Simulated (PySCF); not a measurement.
PySCF job for Zn(Br)(Me) (CH3BrZn), SMILES [CH3][Zn][Br], r2SCAN/def2-TZVPD. The structure is a stationary point at B3LYP-D3(BJ)/def2-SVP. The structure was generated by enumeration; whether it is a known compound was not checked.

```python
import numpy as np
from pyscf import gto, scf, dft, lo
from pyscf.data import radii
from pyscf.prop.polarizability import rks as pol

mol = gto.M(
    atom='''
    Zn   -0.00000000    0.00000000   -0.81944658
    Br    0.00000000   -0.00000000    1.44588066
    C     0.00000000   -0.00000000   -2.76327521
    H    -0.89353720   -0.51588395   -3.14759140
    H     0.89353720   -0.51588395   -3.14759139
    H     0.00000001    1.03176789   -3.14759140
    ''',
    basis='def2-TZVPD',
    charge=0,
    spin=0,
    symmetry=True,
    max_memory=1600,
    verbose=4,
)
mf = dft.RKS(mol, xc='r2scan').density_fit(auxbasis='def2-universal-jkfit')
mf.grids.level = 4
mf.conv_tol = 1e-10
mf.max_cycle = 100
mf.kernel()
mf.analyze()

# [left out here: the lines that compute and print the populations, bond orders and multipoles]
```

Log of the run:

```
PySCF version 2.14.0

[INPUT] verbose = 4
[INPUT] num. atoms = 6
[INPUT] num. electrons = 74
[INPUT] charge = 0
[INPUT] spin (= nelec alpha-beta = 2S) = 0
[INPUT] symmetry True subgroup None
[INPUT] Mole.unit = angstrom
[INPUT] Symbol           X                Y                Z      unit          X                Y                Z       unit  Magmom
[INPUT]  1 Zn     0.000000000000   0.000000000000  -0.819446580000 AA    0.000000000000   0.000000000000  -1.548529609911 Bohr   0.0
[INPUT]  2 Br     0.000000000000   0.000000000000   1.445880660000 AA    0.000000000000   0.000000000000   2.732318456205 Bohr   0.0
[INPUT]  3 C      0.000000000000   0.000000000000  -2.763275210000 AA    0.000000000000   0.000000000000  -5.221833353700 Bohr   0.0
[INPUT]  4 H     -0.893537200000  -0.515883950000  -3.147591400000 AA   -1.688540590111  -0.974879377559  -5.948085698036 Bohr   0.0
[INPUT]  5 H      0.893537200000  -0.515883950000  -3.147591390000 AA    1.688540590111  -0.974879377559  -5.948085679139 Bohr   0.0
[INPUT]  6 H      0.000000010000   1.031767890000  -3.147591400000 AA    0.000000018897   1.949758736220  -5.948085698036 Bohr   0.0

nuclear repulsion = 360.726064842576
point group symmetry = C3v, use subgroup Cs
symmetry origin: [ 2.55368395e-10 -2.55368393e-10  6.38420967e-09]
symmetry axis x: [-5.11651039e-09  1.00000000e+00 -1.57348051e-10]
symmetry axis y: [-1.34768265e-10  1.57348050e-10  1.00000000e+00]
symmetry axis z: [1.00000000e+00 5.11651039e-09 1.34768265e-10]
num. orbitals of irrep A' = 113
num. orbitals of irrep A" = 59
number of shells = 64
number of NR pGTOs = 295
number of NR cGTOs = 172
basis = def2-TZVPD
ecp = {}


[settings echo left out]
init E= -4392.02291410613
HOMO (A') = -0.295750757649128  LUMO (A') = -0.0588377636144202  gap/eV = 6.44673
cycle= 1 E= -4393.29721944867  delta_E= -1.27  |g|= 1.32  |ddm|= 2.59
HOMO (A') = -0.246361450979581  LUMO (A') = -0.0599517449605213  gap/eV = 5.07247
cycle= 2 E= -4392.74058931701  delta_E= 0.557  |g|=  2.8  |ddm|= 3.66
HOMO (A") = -0.255390910315664  LUMO (A') = -0.0423477210084875  gap/eV = 5.79720
cycle= 3 E= -4393.48145120318  delta_E= -0.741  |g|= 0.154  |ddm|= 2.45
HOMO (A') = -0.266833742851171  LUMO (A') = -0.0462457813514226  gap/eV = 6.00250
cycle= 4 E= -4393.48462690506  delta_E= -0.00318  |g|= 0.0493  |ddm|= 0.28
HOMO (A') = -0.266783166916336  LUMO (A') = -0.0426537191838999  gap/eV = 6.09887
cycle= 5 E= -4393.48497272218  delta_E= -0.000346  |g|= 0.0263  |ddm|= 0.0747
HOMO (A') = -0.264954323424723  LUMO (A') = -0.0434422606300833  gap/eV = 6.02765
cycle= 6 E= -4393.48514187501  delta_E= -0.000169  |g|= 0.0035  |ddm|= 0.0298
HOMO (A') = -0.265670015927649  LUMO (A') = -0.043660601824527  gap/eV = 6.04118
cycle= 7 E= -4393.48514353738  delta_E= -1.66e-06  |g|= 0.00155  |ddm|= 0.00437
HOMO (A') = -0.265500191290411  LUMO (A') = -0.0436547196521908  gap/eV = 6.03672
cycle= 8 E= -4393.48514394186  delta_E= -4.04e-07  |g|= 0.000305  |ddm|= 0.00185
HOMO (A') = -0.265517942008702  LUMO (A') = -0.0436374431981565  gap/eV = 6.03768
cycle= 9 E= -4393.48514395836  delta_E= -1.65e-08  |g|= 0.000103  |ddm|= 0.000518
HOMO (A') = -0.265513323163201  LUMO (A') = -0.0436380406302135  gap/eV = 6.03753
cycle= 10 E= -4393.48514396078  delta_E= -2.42e-09  |g|= 6.67e-06  |ddm|= 0.000102
HOMO (A') = -0.265513068573474  LUMO (A') = -0.0436379913603952  gap/eV = 6.03753
cycle= 11 E= -4393.48514396078  delta_E= -9.09e-13  |g|= 1.98e-06  |ddm|= 1.26e-05
HOMO (A') = -0.265513376894186  LUMO (A') = -0.0436380155062937  gap/eV = 6.03754
Extra cycle  E= -4393.48514396078  delta_E= -1.82e-12  |g|= 2.53e-06  |ddm|= 5.79e-06
converged SCF energy = -4393.48514396078
**** SCF Summaries ****
Total Energy =                       -4393.485143960780988
Nuclear Repulsion Energy =             360.726064842575965
One-electron Energy =                -6838.065291815248202
Two-electron Energy =                 2083.854083011891362
Two-electron Coulomb Energy =         2252.831861299520824
DFT Exchange-Correlation Energy =     -168.977778287629491
HOMO-LUMO gap [eV] =                     6.037536107052946
Wave-function symmetry = A'
occupancy for each irrep:     A'   A"
                              27   10
**** MO energy ****
MO #1 (A' #1), energy= -482.204397849281 occ= 2
MO #2 (A' #2), energy= -346.752631801412 occ= 2
MO #3 (A' #3), energy= -62.2776779023781 occ= 2
MO #4 (A' #4), energy= -56.0577510585879 occ= 2
MO #5 (A" #1), energy= -56.0562513699418 occ= 2
MO #6 (A' #5), energy= -56.0562513691956 occ= 2
MO #7 (A' #6), energy= -42.0762059896007 occ= 2
MO #8 (A" #2), energy= -37.0272029678545 occ= 2
MO #9 (A' #7), energy= -37.0272029612197 occ= 2
MO #10 (A' #8), energy= -37.0244689808047 occ= 2
MO #11 (A' #9), energy= -10.0377656711887 occ= 2
MO #12 (A' #10), energy= -8.61004064769722 occ= 2
MO #13 (A' #11), energy= -6.41186779573183 occ= 2
MO #14 (A" #3), energy= -6.40657816738753 occ= 2
MO #15 (A' #12), energy= -6.40657816486494 occ= 2
[...]
MO #165 (A' #108), energy= 6.47490852765563 occ= 0
MO #166 (A" #58), energy= 6.48174370359383 occ= 0
MO #167 (A' #109), energy= 6.48174675169451 occ= 0
MO #168 (A" #59), energy= 6.50447274729702 occ= 0
MO #169 (A' #110), energy= 6.50447275482077 occ= 0
MO #170 (A' #111), energy= 6.61307409451828 occ= 0
MO #171 (A' #112), energy= 7.48697200212641 occ= 0
MO #172 (A' #113), energy= 22.2629993011815 occ= 0
 ** Mulliken pop on meta-lowdin orthogonal AOs  **
 ** Mulliken pop  **
pop of  0 Zn 1s           1.99998
pop of  0 Zn 2s           1.99975
pop of  0 Zn 3s           1.99935
pop of  0 Zn 4s           0.89010
pop of  0 Zn 5s           0.00978
pop of  0 Zn 6s           0.00085
pop of  0 Zn 2px          1.99996
pop of  0 Zn 2py          1.99996
pop of  0 Zn 2pz          1.99996
pop of  0 Zn 3px          1.99996
pop of  0 Zn 3py          1.99996
pop of  0 Zn 3pz          1.99996
pop of  0 Zn 4px          0.01220
pop of  0 Zn 4py          0.01220
pop of  0 Zn 4pz          0.01530
pop of  0 Zn 5px          0.00325
pop of  0 Zn 5py          0.00325
pop of  0 Zn 5pz          0.01569
pop of  0 Zn 6px          0.00046
pop of  0 Zn 6py          0.00046
pop of  0 Zn 6pz          0.00017
pop of  0 Zn 7px          0.00003
pop of  0 Zn 7py          0.00003
pop of  0 Zn 7pz          0.00016
pop of  0 Zn 3dxy         1.99829
pop of  0 Zn 3dyz         1.99517
pop of  0 Zn 3dz^2        1.94515
pop of  0 Zn 3dxz         1.99517
pop of  0 Zn 3dx2-y2      1.99829
pop of  0 Zn 4dxy         0.00024
pop of  0 Zn 4dyz         0.00148
pop of  0 Zn 4dz^2        0.00150
pop of  0 Zn 4dxz         0.00148
pop of  0 Zn 4dx2-y2      0.00024
pop of  0 Zn 5dxy         0.00117
pop of  0 Zn 5dyz         0.00199
pop of  0 Zn 5dz^2        0.00122
pop of  0 Zn 5dxz         0.00199
pop of  0 Zn 5dx2-y2      0.00117
pop of  0 Zn 6dxy         0.00001
pop of  0 Zn 6dyz         0.00032
pop of  0 Zn 6dz^2        0.00079
pop of  0 Zn 6dxz         0.00032
pop of  0 Zn 6dx2-y2      0.00001
pop of  0 Zn 4f-3         0.00000
pop of  0 Zn 4f-2         0.00000
pop of  0 Zn 4f-1         0.00001
pop of  0 Zn 4f+0         0.00001
pop of  0 Zn 4f+1         0.00001
pop of  0 Zn 4f+2         0.00000
pop of  0 Zn 4f+3         0.00000
pop of  1 Br 1s           1.99997
pop of  1 Br 2s           1.99931
pop of  1 Br 3s           1.99920
pop of  1 Br 4s           1.96505
pop of  1 Br 5s           0.00607
pop of  1 Br 6s           0.00173
pop of  1 Br 7s           0.00084
pop of  1 Br 2px          1.99998
pop of  1 Br 2py          1.99998
pop of  1 Br 2pz          1.99998
pop of  1 Br 3px          1.99981
pop of  1 Br 3py          1.99981
pop of  1 Br 3pz          1.99975
pop of  1 Br 4px          1.97193
pop of  1 Br 4py          1.97193
pop of  1 Br 4pz          1.70258
pop of  1 Br 5px          0.00245
pop of  1 Br 5py          0.00245
pop of  1 Br 5pz          0.00196
pop of  1 Br 6px          0.00014
pop of  1 Br 6py          0.00014
pop of  1 Br 6pz          0.00203
pop of  1 Br 7px          0.00007
pop of  1 Br 7py          0.00007
pop of  1 Br 7pz          0.00052
pop of  1 Br 3dxy         1.99989
pop of  1 Br 3dyz         1.99987
pop of  1 Br 3dz^2        1.99985
pop of  1 Br 3dxz         1.99987
pop of  1 Br 3dx2-y2      1.99989
pop of  1 Br 4dxy         0.00015
pop of  1 Br 4dyz         0.00465
pop of  1 Br 4dz^2        0.00984
pop of  1 Br 4dxz         0.00465
pop of  1 Br 4dx2-y2      0.00015
pop of  1 Br 5dxy         0.00002
pop of  1 Br 5dyz         0.00161
pop of  1 Br 5dz^2        0.00077
pop of  1 Br 5dxz         0.00161
pop of  1 Br 5dx2-y2      0.00002
pop of  1 Br 6dxy         0.00002
pop of  1 Br 6dyz         0.00048
pop of  1 Br 6dz^2        0.00089
pop of  1 Br 6dxz         0.00048
pop of  1 Br 6dx2-y2      0.00002
pop of  1 Br 7dxy         0.00001
pop of  1 Br 7dyz         0.00005
pop of  1 Br 7dz^2        0.00096
pop of  1 Br 7dxz         0.00005
pop of  1 Br 7dx2-y2      0.00001
pop of  1 Br 4f-3         0.00000
pop of  1 Br 4f-2         0.00001
pop of  1 Br 4f-1         0.00042
pop of  1 Br 4f+0         0.00109
pop of  1 Br 4f+1         0.00042
pop of  1 Br 4f+2         0.00001
pop of  1 Br 4f+3         0.00000
pop of  2 C 1s            1.99991
pop of  2 C 2s            1.16039
pop of  2 C 3s            0.00344
pop of  2 C 4s            0.00189
pop of  2 C 5s            0.00077
pop of  2 C 6s            0.00035
pop of  2 C 2px           1.14621
pop of  2 C 2py           1.14621
pop of  2 C 2pz           1.33040
pop of  2 C 3px           0.00084
pop of  2 C 3py           0.00084
pop of  2 C 3pz           0.00683
pop of  2 C 4px           0.00015
pop of  2 C 4py           0.00015
pop of  2 C 4pz           0.00118
pop of  2 C 3dxy          0.00073
pop of  2 C 3dyz          0.00079
pop of  2 C 3dz^2         0.00258
pop of  2 C 3dxz          0.00079
pop of  2 C 3dx2-y2       0.00073
pop of  2 C 4dxy          0.00022
pop of  2 C 4dyz          0.00140
pop of  2 C 4dz^2         0.00028
pop of  2 C 4dxz          0.00140
pop of  2 C 4dx2-y2       0.00022
pop of  2 C 5dxy          0.00006
pop of  2 C 5dyz          0.00118
pop of  2 C 5dz^2         0.00174
pop of  2 C 5dxz          0.00118
pop of  2 C 5dx2-y2       0.00006
pop of  2 C 4f-3          0.00095
pop of  2 C 4f-2          0.00002
pop of  2 C 4f-1          0.00002
pop of  2 C 4f+0          0.00081
pop of  2 C 4f+1          0.00002
pop of  2 C 4f+2          0.00002
pop of  2 C 4f+3          0.00000
pop of  3 H 1s            0.86542
pop of  3 H 2s            0.00316
pop of  3 H 3s            0.00201
pop of  3 H 2px           0.00043
pop of  3 H 2py           0.00015
pop of  3 H 2pz           0.00106
pop of  3 H 3px           0.00023
pop of  3 H 3py           0.00027
pop of  3 H 3pz           0.00089
pop of  4 H 1s            0.86542
pop of  4 H 2s            0.00316
pop of  4 H 3s            0.00201
pop of  4 H 2px           0.00043
pop of  4 H 2py           0.00015
pop of  4 H 2pz           0.00106
pop of  4 H 3px           0.00023
pop of  4 H 3py           0.00027
pop of  4 H 3pz           0.00089
pop of  5 H 1s            0.86542
pop of  5 H 2s            0.00316
pop of  5 H 3s            0.00201
pop of  5 H 2px           0.00001
pop of  5 H 2py           0.00057
pop of  5 H 2pz           0.00106
pop of  5 H 3px           0.00029
pop of  5 H 3py           0.00021
pop of  5 H 3pz           0.00089
 [note: PySCF takes these on meta-Lowdin orbitals]
 ** Mulliken atomic charges  **
charge of    0Zn =      1.09118
charge of    1Br =     -0.65556
charge of    2C =     -0.81476
charge of    3H =      0.12638
charge of    4H =      0.12638
charge of    5H =      0.12638
Dipole moment(X, Y, Z, Debye): -0.00000, -0.00000, -2.46981
Mulliken charges [ 0.2132 -0.1817 -0.3609  0.1098  0.1098  0.1098] spin [0. 0. 0. 0. 0. 0.]
lowdin charges [ 0.4609 -0.0732 -0.3121 -0.0252 -0.0252 -0.0252] spin [0. 0. 0. 0. 0. 0.]
meta_lowdin charges [ 1.0912 -0.6556 -0.8148  0.1264  0.1264  0.1264] spin [0. 0. 0. 0. 0. 0.]
IAO charges [ 1.1959 -0.7018 -0.96    0.1553  0.1553  0.1553] spin [0. 0. 0. 0. 0. 0.]
bond order Zn1-Br2: Mayer 1.030, Wiberg (Lowdin) 1.706
bond order Zn1-C3: Mayer 0.721, Wiberg (Lowdin) 0.920
bond order Br2-C3: Mayer 0.071, Wiberg (Lowdin) 0.203
bond order Zn1-H4: Mayer 0.116, Wiberg (Lowdin) 0.134
bond order C3-H4: Mayer 1.037, Wiberg (Lowdin) 1.036
bond order Zn1-H5: Mayer 0.116, Wiberg (Lowdin) 0.134
bond order C3-H5: Mayer 1.037, Wiberg (Lowdin) 1.036
bond order H4-H5: Mayer 0.018, Wiberg (Lowdin) 0.145
bond order Zn1-H6: Mayer 0.116, Wiberg (Lowdin) 0.134
bond order C3-H6: Mayer 1.037, Wiberg (Lowdin) 1.036
bond order H4-H6: Mayer 0.018, Wiberg (Lowdin) 0.145
bond order H5-H6: Mayer 0.018, Wiberg (Lowdin) 0.145
dipole / D [-0.     -0.     -2.4698] traceless quadrupole (Buckingham) / D A [[ 1.3944  0.      0.    ]
 [ 0.      1.3944  0.    ]
 [ 0.      0.     -2.7887]]
ESP charges [ 0.5462 -0.3522 -0.5946  0.1334  0.1334  0.1339]
Isotropic polarizability 62.8533871041
Polarizability anisotropy 38.3655615232
```

Self-consistency was reached.

Cost: roughly 2.0 core-minutes.
